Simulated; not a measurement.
Consider the ligand exchange at the Si–N bond: `[SiH3][N]([SiH3])[AlH][Cl]` + `C#C[SiH2]S` → `C#C[SiH2]S[SiH3]` + `[SiH3][NH][AlH][Cl]`.

Isolated molecules relaxed with PBE0-D4/def2-TZVP; ΔE leaves out vibrations. CCSD(T)/CBS adds triple-zeta CCSD(T) − MP2 to the extrapolated MP2 energy (def2 sets, frozen cores). Functionals use def2-TZVPP. B3LYP here is the variant with VWN-RPA as its local correlation; programs differ in this. One conformer a species, not always the lowest.

```csv
level,ΔE (kcal/mol),difference from CCSD(T)/CBS
PBE-D4,-4.3,-2.0
B3LYP-D4,-2.5,-0.2
ωB97M-V,-2.3,0.0
B2PLYP,-2.5,-0.2
PBE,-4.6,-2.3
r2SCAN,-3.4,-1.1
PBE0,-4.0,-1.7
HF/def2-TZVPP,-1.4,0.9
CCSD/def2-TZVPP,-1.3,1.0
CCSD(T)/def2-TZVPP,-1.6,0.7
HF/def2-QZVPP,-1.1,1.2
MP2/def2-QZVPP,-2.7,-0.4
SCS-MP2/def2-QZVPP,-2.0,0.3
HF/CBS(def2),-1.1,1.2
MP2/CBS(def2),-3.0,-0.7
CCSD/CBS(def2),-2.0,0.3
CCSD(T)/CBS,-2.3,0
```

Largest T1 diagnostic among the species: 0.012.

CCSD(T)/CBS has its own doubt, a few kJ/mol and more with outer-core shells, so smaller differences from it don't rank the levels.

Wall times of runs on species here: PBE0-D4/def2-TZVP vibrational analysis (3 runs), 1.8 to 3.2 min each. They ran on 2 threads of AMD EPYC 7R13 or Arm Neoverse V1, plus one NVIDIA H100 GPU for one of the runs. Shared hosts and GPUs; development build.
